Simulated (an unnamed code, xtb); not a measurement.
# Isomers of C4H7F3O2 in order of energy

7 gas-phase structures of C4H7F3O2, from a drawn sample of its isomers (lower ones may exist). Each was relaxed with GFN2-xTB; where two conformers were screened, the lower at r2SCAN-D4/def2-SVP is listed:

A. `COCCOC(F)(F)F`, a singlet
B. `C[C@@H](O)[C@H](F)OC(F)F`, a singlet
C. `CO[C@H](F)COC(F)F`, a singlet
D. `CO[C@](C)(F)OC(F)F`, a singlet
E. `C[C@H](F)OC(F)(F)CO`, a singlet
F. `CCOCOC(F)(F)F`, a singlet
G. `C[C@H](OCF)OC(F)F`, a singlet

Problem. Which do you expect lowest at r2SCAN-D4/def2-SVP, and how would the others follow?

Solution. Calculated order at r2SCAN-D4/def2-SVP: D (0.0), F (3.9), E (5.3), B (22.6), G (37.6), A (44.3), C (64.7) kJ/mol. Less than 1 kcal/mol parts D and F; F and E, so the order within those pairs means little. CCSD(T)/def2-SVP + ΔMP2/def2-TZVPP after further relaxation puts E lowest instead.

Energies above the lowest of each column, in kJ/mol; the last columns are at B3LYP/def2-SVP geometries and were run for some of them only (a dash: not run or not comparable):

```json
{"structure": "D", "GFN2-xTB": "0.0", "HF/STO-3G": "19.4", "r2SCAN-D4/def2-SVP": "0.0", "B3LYP/def2-SVP": "0.0", "CCSD(T)/def2-SVP + ΔMP2/def2-TZVPP": "7.5"}
{"structure": "F", "GFN2-xTB": "7.1", "HF/STO-3G": "0.0", "r2SCAN-D4/def2-SVP": "3.9", "B3LYP/def2-SVP": "0.6", "CCSD(T)/def2-SVP + ΔMP2/def2-TZVPP": "14.9"}
{"structure": "E", "GFN2-xTB": "22.2", "HF/STO-3G": "41.6", "r2SCAN-D4/def2-SVP": "5.3", "B3LYP/def2-SVP": "2.9", "CCSD(T)/def2-SVP + ΔMP2/def2-TZVPP": "0.0"}
{"structure": "B", "GFN2-xTB": "46.7", "HF/STO-3G": "60.3", "r2SCAN-D4/def2-SVP": "22.6", "B3LYP/def2-SVP": "20.2", "CCSD(T)/def2-SVP + ΔMP2/def2-TZVPP": "9.8"}
{"structure": "G", "GFN2-xTB": "34.7", "HF/STO-3G": "49.5", "r2SCAN-D4/def2-SVP": "37.6", "B3LYP/def2-SVP": "30.4", "CCSD(T)/def2-SVP + ΔMP2/def2-TZVPP": "–"}
{"structure": "A", "GFN2-xTB": "36.6", "HF/STO-3G": "27.0", "r2SCAN-D4/def2-SVP": "44.3", "B3LYP/def2-SVP": "–", "CCSD(T)/def2-SVP + ΔMP2/def2-TZVPP": "–"}
{"structure": "C", "GFN2-xTB": "50.6", "HF/STO-3G": "69.1", "r2SCAN-D4/def2-SVP": "64.7", "B3LYP/def2-SVP": "–", "CCSD(T)/def2-SVP + ΔMP2/def2-TZVPP": "–"}
```

CCSD(T)/def2-SVP + ΔMP2/def2-TZVPP puts E lowest of those it was run on; GFN2-xTB picks D, HF/STO-3G picks F, r2SCAN-D4/def2-SVP picks D, B3LYP/def2-SVP picks D. CCSD(T)/def2-SVP + ΔMP2/def2-TZVPP orders those it was run on as E (0.0), D (7.5), B (9.8), F (14.9) kJ/mol. Less than 1 kcal/mol parts D and B, so the order within that pair means little. Some further structures that were screened fall inside this span and aren't listed. Flexible structures stand in one conformer each, not always the lowest. Frequencies (GFN2-xTB) were run for B, D, E, F alone. The ΔMP2 step shifts differences by up to 18.4 kJ/mol, which makes them less sure. ΔMP2 is the change of the MP2 energy from the smaller to the larger basis.

Over these structures GFN2-xTB departs from r2SCAN-D4/def2-SVP by 10.2 kJ/mol on average once a common shift is removed. The r2SCAN-D4/def2-SVP energy: about 1.9 s on a shared host (unnamed code).

Hardware used for the timed runs behind this: 4 threads of Arm Neoverse V2. The machines were shared with other jobs. The unnamed code was a development build.
